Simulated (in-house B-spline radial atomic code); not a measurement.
Radial electron density of the einsteinium ion Es⁺, [Rn] 5f11 7s1. Method: scalar-relativistic (X2C) LDA VWN5, spin-polarised, spherical fractional occupations, Fermi nucleus of rms radius 5.85048 fm. Calculated with a radial B-spline atomic code at the basis-set limit.

One-electron X2C: radii and densities carry no picture-change correction, so inner-shell <1/r> comes out high (for 1s by about 2 % at Z = 33, 5 % at 54, 10 % at 75, 30 % at 118) and <r> low.

Columns: r (bohr), 4πr²n(r) (electrons per bohr), bar.

```
0.000202    10.12 ##
0.000255    13.35 ###
0.000323    17.48 ####
0.000408    22.61 #####
0.000516    29.04 ######
0.000652    36.98 ########
0.000824    46.68 ##########
 0.00104    58.27 #############
 0.00132    72.22 ################
 0.00166    87.51 ###################
  0.0021    104.6 #######################
 0.00266    122.4 ###########################
 0.00336    138.8 ###############################
 0.00424      152 ##################################
 0.00536    159.5 ###################################
 0.00678    159.4 ###################################
 0.00857    151.3 ##################################
  0.0108    138.6 ###############################
  0.0137    128.2 ############################
  0.0173    129.8 #############################
  0.0219    148.7 #################################
  0.0276    177.9 #######################################
  0.0349    198.3 ############################################
  0.0441    191.5 ##########################################
  0.0558    165.7 #####################################
  0.0705      157 ###################################
  0.0891    180.4 ########################################
   0.113    192.5 ###########################################
   0.142    158.2 ###################################
    0.18      124 ############################
   0.227    136.7 ##############################
   0.287    138.7 ###############################
   0.363     92.3 ####################
   0.459    55.33 ############
    0.58    50.13 ###########
   0.733    43.26 ##########
   0.927    29.25 ######
    1.17    19.14 ####
    1.48    12.08 ###
    1.87    6.262 #
    2.37    2.544 #
    2.99   0.9853 
    3.78   0.4197 
    4.78   0.1594 
    6.04  0.03905 
    7.63 0.005044 
    9.64 0.0002953 
    12.2 6.448e-06
```

On this grid the curve has 4 maxima, near 0.00536, 0.0349, 0.113, 0.287 bohr.

The 5f up radial function P(r) = rR(r), positive near the nucleus:

```tsv
r (bohr)	P
0.0173	0.001529
0.0276	0.007284
0.0441	0.03106
0.0705	0.1105
0.113	0.2975
0.18	0.5107
0.287	0.3728
0.459	-0.3465
0.733	-0.9672
1.17	-0.8603
1.87	-0.439
2.99	-0.1495
4.78	-0.03082
7.63	-0.002555
```

The run behind this took 0.55 s of wall time on one thread (processor not recorded).
